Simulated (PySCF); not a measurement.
H8N3Si3, charge -1, singlet, geometry from GFN2-xTB (a state made from the parent by changing its charge); PySCF with MP2/def2-SVP.

The PySCF input:
```python
from pyscf import gto, scf, mp

mol = gto.Mole()
mol.atom = '''
    N     0.971289    1.389937   -0.173204
    Si    1.753300   -0.086774   -0.171831
    N     0.662486   -1.480362   -0.156131
    Si   -0.991624   -1.349632    0.244205
    N    -1.684189    0.155273   -0.178318
    Si   -0.663631    1.570861    0.145136
    H     2.687075   -0.346388    0.975684
    H     2.575725   -0.340184   -1.392316
    H     1.100624   -2.375939   -0.020102
    H    -1.721168   -2.425275   -0.480930
    H    -1.251084   -1.520690    1.695056
    H    -2.053961    0.173965   -1.114945
    H    -1.289599    2.623588   -0.701353
    H    -1.067353    1.874601    1.547346
'''
mol.basis = 'def2-svp'
mol.charge = -1
mol.spin = 0
mol.verbose = 4
mol.build()

mf = scf.RHF(mol)
mf.kernel()

pt = mp.MP2(mf, frozen=18)
pt.kernel()
print('E(MP2) = %.10f' % pt.e_tot)
```

**Question.** Predict the main parts of the log of this PySCF run.

**Answer.** 
```
PySCF version 2.14.0

[INPUT] verbose = 4
[INPUT] num. atoms = 14
[INPUT] num. electrons = 72
[INPUT] charge = -1
[INPUT] spin (= nelec alpha-beta = 2S) = 0
[INPUT] symmetry False subgroup None
[INPUT] Mole.unit = angstrom
[INPUT] Symbol           X                Y                Z      unit          X                Y                Z       unit  Magmom
[INPUT]  1 N      0.971289000000   1.389937000000  -0.173204000000 AA    1.835470197803   2.626600260400  -0.327308123679 Bohr   0.0
[INPUT]  2 Si     1.753300000000  -0.086774000000  -0.171831000000 AA    3.313256814200  -0.163979094733  -0.324713529710 Bohr   0.0
[INPUT]  3 N      0.662486000000  -1.480362000000  -0.156131000000 AA    1.251917101359  -2.797478745213  -0.295044829554 Bohr   0.0
[INPUT]  4 Si    -0.991624000000  -1.349632000000   0.244205000000 AA   -1.873897778546  -2.550434848949   0.461480568249 Bohr   0.0
[INPUT]  5 N     -1.684189000000   0.155273000000  -0.178318000000 AA   -3.182655952005   0.293423444540  -0.336972183080 Bohr   0.0
[INPUT]  6 Si    -0.663631000000   1.570861000000   0.145136000000 AA   -1.254080837771   2.968497069760   0.274267290815 Bohr   0.0
[INPUT]  7 H      2.687075000000  -0.346388000000   0.975684000000 AA    5.077835826166  -0.654578452836   1.843775544120 Bohr   0.0
[INPUT]  8 H      2.575725000000  -0.340184000000  -1.392316000000 AA    4.867414822195  -0.642854591959  -2.631095918850 Bohr   0.0
[INPUT]  9 H      1.100624000000  -2.375939000000  -0.020102000000 AA    2.079877926123  -4.489873998673  -0.037987274556 Bohr   0.0
[INPUT] 10 H     -1.721168000000  -2.425275000000  -0.480930000000 AA   -3.252536134365  -4.583105526755  -0.908825985087 Bohr   0.0
[INPUT] 11 H     -1.251084000000  -1.520690000000   1.695056000000 AA   -2.364206118825  -2.873687620365   3.203191605801 Bohr   0.0
[INPUT] 12 H     -2.053961000000   0.173965000000  -1.114945000000 AA   -3.881423760538   0.328746205260  -2.106940693953 Bohr   0.0
[INPUT] 13 H     -1.289599000000   2.623588000000  -0.701353000000 AA   -2.436988920513   4.957862783695  -1.325365086642 Bohr   0.0
[INPUT] 14 H     -1.067353000000   1.874601000000   1.547346000000 AA   -2.017004848233   3.542482482836   2.924060159941 Bohr   0.0

nuclear repulsion = 464.833740279601
number of shells = 66
number of NR pGTOs = 236
number of NR cGTOs = 136
basis = def2-svp
ecp = {}

******** <class 'pyscf.scf.hf.RHF'> ********
method = RHF
initial guess = minao
damping factor = 0
level_shift factor = 0
DIIS = <class 'pyscf.scf.diis.CDIIS'>
diis_start_cycle = 1
diis_space = 8
diis_damp = 0
SCF conv_tol = 1e-09
SCF conv_tol_grad = None
SCF max_cycles = 50
direct_scf = True
direct_scf_tol = 1e-13
Set gradient conv threshold to 3.16228e-05
Initial guess from minao.
init E= -1035.10206436789
  HOMO = -0.261584439443004  LUMO = 0.0804593217350171  gap/eV = 9.30748
cycle= 1 E= -1034.43057640511  delta_E= 0.671  |g|= 0.641  |ddm|= 3.67
  HOMO = -0.0510097337714606  LUMO = 0.309253954733628  gap/eV = 9.80327
cycle= 2 E= -1034.51636481191  delta_E= -0.0858  |g|= 0.373  |ddm|= 1.15
  HOMO = -0.164527853322777  LUMO = 0.308917315786921  gap/eV = 12.88310
cycle= 3 E= -1034.55026228779  delta_E= -0.0339  |g|= 0.0777  |ddm|= 0.472
  HOMO = -0.154764897989105  LUMO = 0.310453484587365  gap/eV = 12.65924
cycle= 4 E= -1034.55223958366  delta_E= -0.00198  |g|= 0.0215  |ddm|= 0.131
  HOMO = -0.155556328084459  LUMO = 0.311470565859433  gap/eV = 12.70845
cycle= 5 E= -1034.55237155191  delta_E= -0.000132  |g|= 0.00517  |ddm|= 0.0298
  HOMO = -0.154581499011082  LUMO = 0.311061023628667  gap/eV = 12.67078
cycle= 6 E= -1034.55238369107  delta_E= -1.21e-05  |g|= 0.00128  |ddm|= 0.011
  HOMO = -0.154539191557125  LUMO = 0.311073241576579  gap/eV = 12.66996
cycle= 7 E= -1034.55238506194  delta_E= -1.37e-06  |g|= 0.000378  |ddm|= 0.0043
  HOMO = -0.154477889767019  LUMO = 0.311076395406819  gap/eV = 12.66838
cycle= 8 E= -1034.55238518814  delta_E= -1.26e-07  |g|= 0.000101  |ddm|= 0.00143
  HOMO = -0.154477010673455  LUMO = 0.311071601377805  gap/eV = 12.66822
cycle= 9 E= -1034.55238519698  delta_E= -8.84e-09  |g|= 2.73e-05  |ddm|= 0.000362
  HOMO = -0.154468305678007  LUMO = 0.311071925242342  gap/eV = 12.66799
cycle= 10 E= -1034.5523851977  delta_E= -7.16e-10  |g|= 8.92e-06  |ddm|= 0.000108
  HOMO = -0.154467742722656  LUMO = 0.311071337713393  gap/eV = 12.66796
Extra cycle  E= -1034.55238519775  delta_E= -5.43e-11  |g|= 4.47e-06  |ddm|= 2.08e-05
converged SCF energy = -1034.55238519775

******** <class 'pyscf.mp.mp2.RMP2'> ********
nocc = 18, nmo = 118
frozen orbitals 18
E(RMP2) = -1035.34855174771  E_corr = -0.796166549956892
E(SCS-RMP2) = -1035.34517901973  E_corr = -0.792793821981962
E_corr(same-spin) = -0.187622351499585
E_corr(oppo-spin) = -0.608544198457306
E(MP2) = -1035.3485517477
```
